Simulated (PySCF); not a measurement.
C2H3O2 (SMILES CO[C]=O), doublet, geometry from GFN2-xTB.

PySCF was given this input:
```python
from pyscf import gto, scf

mol = gto.Mole()
mol.atom = '''
    C    -0.933878   -0.065412    0.013184
    O    -0.952587   -1.261701    0.004908
    O    -0.028036    0.834302    0.006372
    C     1.384468    0.450471   -0.017018
    H     1.943523    1.381171   -0.018539
    H     1.612003   -0.142538    0.867617
    H     1.585926   -0.129789   -0.916310
'''
mol.basis = '6-31g*'
mol.charge = 0
mol.spin = 1
mol.verbose = 4
mol.build()

mf = scf.UHF(mol)
mf.kernel()
```

Q: What does this run give for the nuclear repulsion energy, total energy, dipole moment?

A: 
```
Quantity                        Result
------------------------  ------------
nuclear repulsion energy   113.1216 Eh
total energy              -227.1511 Eh
dipole moment                   3.33 D
```

These values belong to the state on which the SCF converged, which isn't shown to be the lowest.
